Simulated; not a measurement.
## Worked example: C2HF3O + C4H4F2 → C2H2F2O + C4H3F3

Species: C2HF3O `FC1OC1(F)F`, singlet; C4H4F2 `FC1(F)C=CC1`, singlet; C2H2F2O `FC1(F)CO1`, singlet; C4H3F3 `FC1=CCC1(F)F`, singlet. The partners trade F for H; both sit on C, so the bond types are kept.

Shapes, held fixed at every level: PBE0-D4/def2-TZVP. Programs: an electronic-structure code. Electronic energies: no zero-point or thermal term.

At CCSD(T)/CBS estimate; 1 Eh = 2625.50 kJ/mol:

```
species  energy (Eh)
 C2HF3O  -451.194304
 C4H4F2  -354.141754
C2H2F2O  -352.010261
 C4H3F3  -453.322206
```

Task: Work out ΔE of the reaction at this level.

Result: 
1. Products less reactants: (-352.010261) + (-453.322206) − [(-451.194304) + (-354.141754)] = 0.003591 Eh = +9.4 kJ/mol.

Other levels give +6.8 (B3LYP-D4/def2-TZVPP) to +9.5 kJ/mol (wB97M-V/def2-TZVPP). No measured value is set beside it here. The CBS estimate extrapolates MP2 from def2-TZVPP and def2-QZVPP and adds CCSD(T) − MP2 in the triple-zeta set, cores frozen.

Timing: 23 of the runs behind this (inputs of 7 to 10 atoms) took 2.5 s to 5.6 min of wall time each (median 7.5 s), on 2 to 4 threads of Arm Neoverse V1 (where recorded), plus one NVIDIA H100 GPU for one of the runs. Some hosts and some GPUs were shared, and the program was a development build.
